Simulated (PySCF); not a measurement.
C2H4O2, charge +1, doublet, geometry from GFN2-xTB (a state made from the parent by changing its charge; the spin is typed, not shown lowest).

PySCF was given this input:
```python
from pyscf import gto, scf, dft

mol = gto.Mole()
mol.atom = '''
    C    -1.42721550   -0.34477446   -0.06284575
    O    -0.10832509   -0.80332889    0.05979256
    C     0.88366296    0.03530489   -0.04001311
    O     0.96130834    1.20784457    0.09580546
    H    -1.80525534   -0.41698392   -1.09967017
    H    -2.03450360   -1.08161068    0.49162085
    H    -1.53507051    0.69186288    0.28101196
    H     1.81227857   -0.57257630   -0.30059372
'''
mol.basis = 'sto-3g'
mol.charge = 1
mol.spin = 1
mol.verbose = 4
mol.build()

mf = dft.UKS(mol)
mf.xc = 'r2scan'
mf.grids.atom_grid = (99, 590)
mf.grids.prune = None
mf.kernel()
```

### Question
What does this run give for the number of basis functions, total energy, Mulliken (on the basis functions themselves) charges in atom order, <S^2>, HOMO energy, nuclear repulsion energy?

### Answer

The number of basis functions is 24, the total energy is -225.5984 Eh and the Mulliken (on the basis functions themselves) charges in atom order is C1 -0.12, O2 -0.04, C3 0.29, O4 0.09, H5 0.18, H6 0.19, H7 0.15, H8 0.26. The <S^2> is 0.758. The HOMO energy comes out as -13.66 eV. The nuclear repulsion energy is 122.4921 Eh.

These values belong to the state on which the SCF converged, which isn't shown to be the lowest.
